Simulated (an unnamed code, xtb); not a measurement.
One start, two levels: SiCl(OH)3, start shape: trigonal monopyramidal, O at the apex.

```xyz
8

Si     0.0353    -0.3772    -0.4022
O      0.6067     0.8340     0.8728
H      0.7798     0.4559     1.7491
O     -0.0623     0.9832    -1.6509
H      0.1877     1.8606    -1.3215
O     -1.4366    -0.7815     0.6416
H     -2.0346    -1.4470     0.2668
Cl     1.9240    -1.5278    -0.1556
```
Charge 0, spin multiplicity 1.

With GFN2-xTB (xtb) the first stationary point (minimum) lies 68.6 kcal/mol below the start; the intended bonds are there, in a shape that is tetrahedral; point group C3.

Question: What does PBE0-D3(BJ)/def2-TZVP, restricted in the unnamed code give from the same start?

Answer: The same connectivity: the first stationary point (minimum) lies 85.5 kcal/mol below the start; the intended bonds are there, in a shape that is tetrahedral; point group C3.
Bonds (Å): Si1–O2 1.620, Si1–O4 1.620, Si1–O6 1.620, Si1–Cl8 2.059, O2–H3 0.958, O4–H5 0.958, O6–H7 0.958; angles (°): O2–Si1–O4 109.6, O2–Si1–O6 109.6, O2–Si1–Cl8 109.4, O4–Si1–O6 109.6, O4–Si1–Cl8 109.4, O6–Si1–Cl8 109.4, Si1–O2–H3 118.1, Si1–O4–H5 118.0, Si1–O6–H7 118.1.  Bonds are judged by distance (1.2 times the sum of covalent radii, 1.32 for bridging hydrogen, 1.5 where pieces are held stiffly; atoms across a flat four-ring of two O, N, S or halogen bridges, and doubly bridged s-block atoms, are not joined).
